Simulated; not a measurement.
Values are calculated unless marked as measured or tabulated.
Species: Rf4+. Configuration: [Rn] 5f14.

Code: a radial shooting solver on a logarithmic mesh with Libxc functionals. Model: Dirac Kohn-Sham, PBE, spin-unpolarised, spherical densities, finite nucleus; Fermi nuclear charge, rms radius 5.95 fm (estimated from 0.836 A^(1/3) + 0.57 fm).

Energy parts (hartree):
total: -38710.2119
kinetic: 51351.5207
electron-nucleus: -103464.2831
Hartree: 14007.1922
exchange-correlation: -604.6417

Orbitals (lengths in bohr, moments of r in powers of bohr; r(90%) holds 90 % of the orbital's charge):
| orbital | occ. | eigenvalue (hartree) | r(90%) | <1/r> |
|---|---|---|---|---|
| 1s1/2 | 2 | -5775.520 | 0.0212 | 155.8 |
| 2s1/2 | 2 | -1134.219 | 0.0741 | 40.68 |
| 2p1/2 | 2 | -1100.802 | 0.0632 | 40.87 |
| 2p3/2 | 4 | -836.5147 | 0.0792 | 26.31 |
| 3s1/2 | 2 | -298.1333 | 0.180 | 14.53 |
| 3p1/2 | 2 | -282.2745 | 0.172 | 14.48 |
| 3p3/2 | 4 | -219.4679 | 0.202 | 10.61 |
| 3d3/2 | 4 | -194.5897 | 0.179 | 10.51 |
| 3d5/2 | 6 | -182.9225 | 0.187 | 9.848 |
| 4s1/2 | 2 | -82.24841 | 0.374 | 6.222 |
| 4p1/2 | 2 | -74.72078 | 0.374 | 6.125 |
| 4p3/2 | 4 | -57.37432 | 0.429 | 4.803 |
| 4d3/2 | 4 | -45.55696 | 0.429 | 4.632 |
| 4d5/2 | 6 | -42.55535 | 0.444 | 4.396 |
| 4f5/2 | 6 | -26.98777 | 0.433 | 4.168 |
| 4f7/2 | 8 | -26.13493 | 0.440 | 4.080 |
| 5s1/2 | 2 | -20.54047 | 0.741 | 2.844 |
| 5p1/2 | 2 | -17.34017 | 0.766 | 2.735 |
| 5p3/2 | 4 | -12.69447 | 0.884 | 2.222 |
| 5d3/2 | 4 | -8.02167 | 0.976 | 2.006 |
| 5d5/2 | 6 | -7.34333 | 1.02 | 1.908 |
| 6s1/2 | 2 | -4.23380 | 1.62 | 1.195 |
| 6p1/2 | 2 | -3.22945 | 1.79 | 1.077 |
| 6p3/2 | 4 | -2.45175 | 2.14 | 0.8655 |
| 5f5/2 | 6 | -2.11110 | 1.44 | 1.435 |
| 5f7/2 | 8 | -2.00036 | 1.48 | 1.393 |

The highest occupied level is 5f7/2 at -54.432 eV. The density falls to 0.001 e/bohr^3 at r = 3.07 bohr. For comparison, the ionisation energy in NIST's Atomic Spectra Database is 64 eV (theoretical). In exact Kohn-Sham theory the highest level is minus the ionisation energy, but local and semilocal functionals leave it too shallow, through self-interaction and a potential that decays too fast; potentials with the right tail come closer.

The run behind this took 0.26 s on one thread (processor not recorded).
